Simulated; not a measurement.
Values are calculated unless marked as measured or tabulated.
Tm, 69 electrons, occupied as [Xe] 4f13 6s2. Level of theory: Dirac Kohn-Sham, PBE, spin-unpolarised, spherical densities, point nucleus; open shells fill j = l - 1/2 first (a radial shooting solver on a logarithmic mesh with Libxc functionals).

Normalised radial functions P(r) = r R(r) (large component), r in bohr:

```
   r/bohr * 5p1/2, o 6s1/2, + 4f7/2 (the largest magnitude, 1.1, reaches the edge; | marks zero, & curves that meet)
 0.001583                             &
 0.002163                             &o
 0.002955                             &o
 0.004037                             +&
 0.005515                             +&
 0.007535                             +&
  0.01029                             +o*
  0.01395                             +o *
  0.01906                             &   *
  0.02604                             &    *
  0.03557                            o+     *
   0.0486                           o +    *
  0.06639                           o |+ *
   0.0907                           * o +
   0.1239                      *      | o  +
   0.1693                     *       |  o     +
   0.2294                           * |o             +
   0.3134                          o  |       *             +
   0.4282                          o  |           *              +
    0.585                             o *                        +
   0.7991               *             |    o                 +
    1.092      *                      |    o          +
    1.492        *                    o         +
    2.038                *    o       |     +
    2.784                o       *    |  +
    3.773                o           *|+
    5.154                    o        *+
    7.041                        o    &
    9.619                            o&
    13.14                             &
```

5p1/2: eigenvalue -30.977 eV, 3 radial nodes at r = 0.0812, 0.241, 0.608 bohr, <r> = 1.39 bohr, 90 % of the charge inside 2.06 bohr. 6s1/2: eigenvalue -3.878 eV, 5 radial nodes at r = 0.0241, 0.0957, 0.248, 0.578, 1.49 bohr, <r> = 3.97 bohr, 90 % of the charge inside 5.93 bohr. 4f7/2: eigenvalue -2.539 eV, 0 radial nodes, <r> = 0.824 bohr, 90 % of the charge inside 1.45 bohr.

Run time: the calculation behind this needed 0.31 s (wall time) on one thread (processor not recorded).
